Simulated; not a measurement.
Reaction (ligand exchange at a Ge–C bond): `B[CH2][GeH2][F]` + `BO` → `B[O][GeH2][F]` + `BC`

Computed with an electronic-structure code on PBE0-D4/def2-TZVP structures; ΔE is electronic, products minus reactants. CCSD(T)/CBS is the MP2 limit (def2-TZVPP, def2-QZVPP) plus CCSD(T) − MP2 in def2-TZVPP, frozen cores. This one scheme is used for every species. DFT in def2-TZVPP. B3LYP here is the variant with VWN-RPA as its local correlation; programs differ in this. For Ge outer-core shells are correlated without core-valence functions, which leaves a few kJ/mol of doubt a bond. Scalar relativity is left out up to krypton. Each species was taken in one conformer, which may not be the lowest.

| level | ΔE (eV) |
| --- | --- |
| r2SCAN-D4 | -0.28 |
| B3LYP | -0.33 |
| MP2/def2-TZVPP | -0.28 |
| CCSD(T)/def2-TZVPP | -0.29 |
| HF/def2-QZVPP | -0.50 |
| MP2/def2-QZVPP | -0.26 |
| SCS-MP2/def2-QZVPP | -0.32 |
| CCSD/CBS(def2) | -0.27 |

Question: What does CCSD(T)/CBS give? (An estimate is asked.)

Answer: Computed: -0.25 eV. The listed levels differ from it by -0.03, -0.08, -0.03, -0.04, -0.25, -0.01, -0.07, -0.02 eV.

Largest T1 diagnostic among the species: 0.014.

In def2-TZVPP, CCSD(T) changes the Hartree–Fock value by +0.19 eV (the triples alone add +0.02 eV) and MP2 changes it by +0.20 eV.

CCSD(T)/CBS has its own doubt, a few kJ/mol and more with outer-core shells, so smaller differences from it don't rank the levels.

Wall-clock times of runs on species here (5 to 10 atoms): PBE0-D4/def2-TZVPP single point (4 runs), 0.65 to 3.2 s each; CCSD(T)/def2-TZVPP single point (4 runs), 2.5 s to 2.1 min each. They ran on 2 to 4 threads of Arm Neoverse V1 or Intel Xeon Platinum 8488C (where recorded). Some hosts were shared, so the times are rough. The program was a development build.
